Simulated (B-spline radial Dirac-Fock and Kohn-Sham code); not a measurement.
# Conversion-electron coefficients: Cf, 261 keV

Z = 98 (californium), transition energy 261 keV. Level of theory: a Dirac-Hartree-Slater potential of the neutral atom with a Latter tail (no hole, which puts coefficients of high multipoles low close above an edge), finite nucleus with surface currents; a radial finite-basis atomic code. Subshells that would emit electrons below 1 keV are left out.

The run's input, task.json:

```json
{"items": [{
  "Z": 98,
  "q": 0,
  "cfg": [[1, 0, 2], [2, 0, 2], [2, 1, 6], [3, 0, 2], [3, 1, 6], [3, 2, 10], [4, 0, 2], [4, 1, 6], [4, 2, 10], [4, 3, 14], [5, 0, 2], [5, 1, 6], [5, 2, 10], [5, 3, 10], [6, 0, 2], [6, 1, 6], [7, 0, 2]],
  "A": 251,
  "rrms": 5.8435,
  "do": "conversion",
  "gamma": [261.0],
  "edges": {"K": 134939.0, "L1": 26010.0, "L2": 25108.0, "L3": 19907.0, "M1": 6761.0, "M2": 6345.0, "M3": 5116.0, "M4": 4484.0, "M5": 4247.0, "N1": 1813.0, "N2": 1620.0, "N3": 1292.0, "N4": 991.0, "N5": 930.0, "N6": 538.0, "N7": 520.0, "O1": 416.0, "O2": 341.0, "O3": 245.0, "O4": 137.0, "O5": 122.0, "P1": 60.34}
}]}
```

Launch: `python xray2_run.py task.json out`

| subshell | electron energy (keV) | E1 | E2 | E3 | E5 | M3 |
| --- | --- | --- | --- | --- | --- | --- |
| K | 126.06 | 0.0478 | 0.101 | 0.233 | 1.14 | 10.6 |
| L1 | 234.99 | 0.00660 | 0.0324 | 0.245 | 7.93 | 6.28 |
| L2 | 235.89 | 0.00250 | 0.157 | 1.83 | 75.7 | 1.39 |
| L3 | 241.09 | 0.00144 | 0.0566 | 0.485 | 16.6 | 3.24 |
| M1 | 254.24 | 0.00154 | 0.00893 | 0.0765 | 2.90 | 1.80 |
| M2 | 254.66 | 0.000631 | 0.0432 | 0.531 | 24.8 | 0.421 |
| M3 | 255.88 | 0.000389 | 0.0167 | 0.146 | 5.26 | 1.04 |
| M4 | 256.52 | 1.56e-05 | 0.000268 | 0.00398 | 2.70 | 0.0205 |
| M5 | 256.75 | 1.63e-05 | 0.000112 | 0.00411 | 1.22 | 0.00631 |
| total |  | 0.0619 | 0.442 | 3.84 | 153 | 26.1 |

Task: For a pure E2 transition, what fraction of decays emits a photon?

Result: 1/(1 + α) = 0.694 with the total α = 0.442; the total includes the outer subshells that are not listed.

Values without a named source are computed, but for edge energies of neutral atoms, which are taken from tables.
